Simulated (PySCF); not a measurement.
Compound: [RuCp(CO)2(CS)]+, C₈H₅O₂RuS (charge +1 and singlet state).
Bonds: Ru1–C2, Ru1–C3, Ru1–C4, Ru1–C5, Ru1–C6, Ru1–C12, Ru1–C14, Ru1–C16, C2–C3, C2–C6, C3–C4, C4–C5, C5–C6, C12–O13, C14–O15, C16–S17. Hydrogens: H7 on C2; H8 on C3; H9 on C4; H10 on C5; H11 on C6.

Method: PBE0-D3(BJ)/def2-SVP geometry optimisation, gas phase, def2 core potentials past Kr in PySCF; density fitting, grid level 1; the optimiser is geomeTRIC in internal coordinates, started from a GFN2-xTB structure with every atom displaced at random (about 0.03 Å).

Step 1: E = -25853.8060 eV
```
atom  x, y, z in Å  |  force x, y, z in eV/Å
Ru1     0.0484   -0.0115   -0.6420   -0.837   1.167  -0.666
C2      0.7011   -1.0128    1.2009   -0.498   0.725   0.516
C3     -0.7442   -0.9395    1.2196    0.845  -0.914   0.344
C4     -1.1653    0.4197    1.2163    0.334  -1.179   0.232
C5      0.0222    1.2005    1.2535    0.905   0.599   0.531
C6      1.1644    0.3514    1.2583   -0.370  -0.340   0.347
H7      1.3400   -1.8845    1.3337   -0.168  -0.150  -0.178
H8     -1.3383   -1.8463    1.3363   -0.373   0.164  -0.338
H9     -2.1925    0.7446    1.3495   -0.119   0.207  -0.285
H10     0.0560    2.2731    1.4367    0.020   0.157  -0.388
H11     2.2077    0.6381    1.4041   -0.071   0.197  -0.265
C12     1.6374    0.0511   -1.7295   -1.589  -0.280   0.948
O13     2.5638    0.1052   -2.3574    1.329   0.093  -0.837
C14    -0.7908    1.3900   -1.6698    0.930  -1.039   0.468
O15    -1.2592    2.2167   -2.2689   -0.605   0.841  -0.484
C16    -0.7944   -1.2979   -1.7368    0.268  -0.417   0.025
S17    -1.4848   -2.3984   -2.5443    0.001   0.171   0.029
```

Step 2: E = -25853.9715 eV
```
atom  x, y, z in Å  |  force x, y, z in eV/Å
Ru1     0.0342    0.0040   -0.6318   -0.209   0.470  -0.362
C2      0.6857   -1.0035    1.2299    0.334   0.114   0.318
C3     -0.7383   -0.9738    1.2327    0.229  -0.076   0.256
C4     -1.1396    0.3938    1.2354    0.083  -0.241   0.104
C5      0.0387    1.2262    1.2727    0.113  -0.600   0.271
C6      1.1598    0.3555    1.2793   -0.068  -0.069   0.228
H7      1.3138   -1.8847    1.3329    0.023  -0.113  -0.151
H8     -1.3654   -1.8755    1.2889   -0.008   0.424  -0.190
H9     -2.1636    0.7271    1.3239   -0.336   0.217  -0.169
H10     0.0706    2.3088    1.3942   -0.055   0.020  -0.216
H11     2.2062    0.6526    1.3806   -0.063   0.021  -0.170
C12     1.6101    0.0547   -1.7288    0.003  -0.156   0.023
O13     2.5503    0.1067   -2.3605   -0.139   0.000   0.109
C14    -0.7706    1.3838   -1.6670   -0.020   0.049  -0.138
O15    -1.2598    2.2182   -2.2572   -0.023   0.010   0.047
C16    -0.7825   -1.3054   -1.7229    0.153  -0.064   0.075
S17    -1.4780   -2.3893   -2.5420   -0.017  -0.006  -0.036
```

**Question.** Estimate the geometry and energy of step 3. (The exact step hangs on the optimiser's Hessian estimate; all steps are aligned on step 2, rigid shifts and turns removed.)

**Answer.** E = -25854.0271 eV, largest force 0.600 eV/Å
```
atom  x, y, z in Å  |  force x, y, z in eV/Å
Ru1     0.0264    0.0140   -0.6227    0.021   0.119  -0.134
C2      0.7015   -1.0049    1.2506    0.165  -0.042   0.102
C3     -0.7216   -0.9729    1.2471   -0.216  -0.053   0.083
C4     -1.1441    0.3876    1.2412    0.091   0.057   0.110
C5      0.0451    1.2123    1.2874   -0.198  -0.204   0.127
C6      1.1683    0.3512    1.2983   -0.041   0.029   0.067
H7      1.3253   -1.8957    1.3172   -0.011  -0.012  -0.088
H8     -1.3738   -1.8523    1.2558    0.060   0.161  -0.060
H9     -2.1798    0.7405    1.2826    0.181  -0.046  -0.064
H10     0.0705    2.2993    1.3618   -0.012   0.011  -0.090
H11     2.2121    0.6618    1.3597   -0.012   0.010  -0.063
C12     1.5914    0.0429   -1.7175    0.514  -0.020  -0.308
O13     2.5379    0.0846   -2.3475   -0.491  -0.044   0.334
C14    -0.7768    1.3916   -1.6602   -0.273   0.355  -0.235
O15    -1.2819    2.2311   -2.2362    0.200  -0.303   0.207
C16    -0.7696   -1.3071   -1.7131    0.026   0.040   0.049
S17    -1.4594   -2.3845   -2.5443   -0.005  -0.061  -0.039
```

The energy changes by -0.0556 eV. The first-order estimate −F·Δx gives -0.0956 eV and the mean of the old and new forces, exact on a quadratic surface, -0.0548 eV. The step makes an angle of 51° with the force vector and moves no atom by more than 0.046 Å.

What follows is the cost of the whole optimisation. The run took 12 min on one thread of an Arm Neoverse V1, on a shared host, and the process peaked at 1.1 GiB of memory.
